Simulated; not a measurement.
Species: the radium ion Ra36+. Configuration: [Kr] 4d10 4f6.

Calculated with a radial shooting solver on a logarithmic mesh with Libxc functionals: scalar-relativistic Kohn-Sham, SCAN, spin-polarised, spherical densities, finite nucleus; open shells are filled with parallel spins first (spin-orbit coupling, left out, can overturn this in heavy ions); meta-GGA in the generalised Kohn-Sham scheme; Fermi nuclear charge, rms radius 5.7211 fm.

Energy parts (eV):
total: -660084.50
kinetic: 765142.09
electron-nucleus: -1588820.97
Hartree: 174046.47
exchange-correlation: -10452.09

Orbitals (lengths in bohr, moments of r in powers of bohr; r(90%) holds 90 % of the orbital's charge):
| orbital | occ. | eigenvalue (eV) | <r^2> | r(90%) |
|---|---|---|---|---|
| 1s down | 1 | -105587.2 | 0.0002963 | 0.0268 |
| 1s up | 1 | -105587.2 | 0.0002963 | 0.0268 |
| 2s up | 1 | -20536.21 | 0.004449 | 0.0954 |
| 2s down | 1 | -20535.58 | 0.004448 | 0.0954 |
| 2p up | 3 | -17518.28 | 0.003895 | 0.0921 |
| 2p down | 3 | -17517.75 | 0.003894 | 0.0921 |
| 3s up | 1 | -6107.997 | 0.02832 | 0.231 |
| 3s down | 1 | -6098.451 | 0.02824 | 0.230 |
| 3p up | 3 | -5254.574 | 0.02984 | 0.240 |
| 3p down | 3 | -5244.034 | 0.02975 | 0.239 |
| 3d up | 5 | -4464.013 | 0.02477 | 0.225 |
| 3d down | 5 | -4455.297 | 0.02467 | 0.225 |
| 4s up | 1 | -2414.704 | 0.1234 | 0.471 |
| 4s down | 1 | -2399.104 | 0.1239 | 0.472 |
| 4p up | 3 | -2119.136 | 0.1383 | 0.501 |
| 4p down | 3 | -2104.489 | 0.1390 | 0.502 |
| 4d up | 5 | -1810.572 | 0.1438 | 0.519 |
| 4d down | 5 | -1795.461 | 0.1448 | 0.520 |
| 4f up | 6 | -1497.383 | 0.1287 | 0.505 |

The highest occupied level is 4f up at -1497.4 eV. For comparison, the ionisation energy in NIST's Atomic Spectra Database is 1530 eV (theoretical). In exact Kohn-Sham theory the highest level is minus the ionisation energy, but local and semilocal functionals leave it too shallow, through self-interaction and a potential that decays too fast; potentials with the right tail come closer. The spin density at the nucleus is -104.7 e/bohr^3 (1s 0.0, 2s -29.4, 3s -246.1, 4s 170.8).

Empty levels of this run are not shown, since the potential may be unsettled where no density lies.

The run behind this needed 0.18 s (wall time) on one thread (processor not recorded).
